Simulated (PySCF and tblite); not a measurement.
C6H13N, numbered as in [NH2:1][CH:2]1[CH2:3][CH2:4][CH2:5][CH2:6][CH2:7]1. The ensemble was built from 90 distance-geometry starts (ETKDG and KDG, MMFF94s, GFN2-xTB) and rests on PBE0-D3(BJ)/def2-SVP geometries. Weights use PBE0-D3(BJ)/def2-TZVP (IEF-PCM, chloroform) energies plus GFN2-xTB zero-point and thermal terms (modes under about 100 cm⁻¹ blended into free rotors). Symmetry numbers and mirror images are counted. Conformers within 3 kcal/mol (GFN2-xTB free energy) were kept, 8 at most. GIAO shieldings: WP04/pcSseg-1 (IEF-PCM, chloroform). Shifts are against TMS (¹H), TMS (¹³C), NH3 (¹⁵N) at the same level. (PySCF 2.14, tblite 0.8.)

Torsions listed: H1–N1–C2–C3. The 6-ring runs over atoms 2–3–4–5–6–7. Of a mirror pair one member is shown.

```tsv
conformer	shape	point group	mirror pair	ΔE(DFT)	Δ(G−E) at 400 K	δ H2 (ppm)
1	6-ring chair (all substituents equatorial); -179°	C1	yes	0.00	0.00	2.06
2	6-ring chair (all substituents equatorial); -61°	Cs	no	0.03	-0.19	2.51
3	6-ring chair (N1 axial); 180°	C1	yes	1.42	0.13	2.57
4	6-ring chair (N1 axial); -61°	Cs	no	1.49	-0.03	2.98
```

Energies in kcal/mol; the thermal term leaves out symmetry numbers and mirror images.

Q: Work out the weights at 400 K and the ¹H shift of H2 under fast exchange.

A: RT = 0.795 kcal/mol. Each conformer gets RT ln(σ/g), with σ the rotational symmetry number and g = 2 for a mirror pair: 1: σ = 1, g = 2, G = 0.00 + 0.00 − 0.55 = -0.55, 0.00 above the lowest, exp(−ΔG/RT) = 1.000; 2: σ = 1, g = 1, G = 0.03 − 0.19 + 0.00 = -0.16, 0.39 above the lowest, exp(−ΔG/RT) = 0.613; 3: σ = 1, g = 2, G = 1.42 + 0.13 − 0.55 = 1.00, 1.55 above the lowest, exp(−ΔG/RT) = 0.142; 4: σ = 1, g = 1, G = 1.49 − 0.03 + 0.00 = 1.46, 2.01 above the lowest, exp(−ΔG/RT) = 0.080. The sum is 1.835, so the weights are 54.5, 33.4, 7.8, 4.3 %. The averaged shift is 2.29 ppm. At 298.15 K it is 2.26 ppm. At 298.15 K the leading conformer alone gives 2.06 ppm and bare DFT energies give 2.32 ppm.


¹⁵N shifts are against a computed isolated NH3 molecule, about 20 ppm from the liquid.

Cost: the run behind this (20 atoms in its input) took 6.8 min of wall time on one thread of Intel Xeon Platinum 8559C. The host was shared with other jobs, which can slow a run.
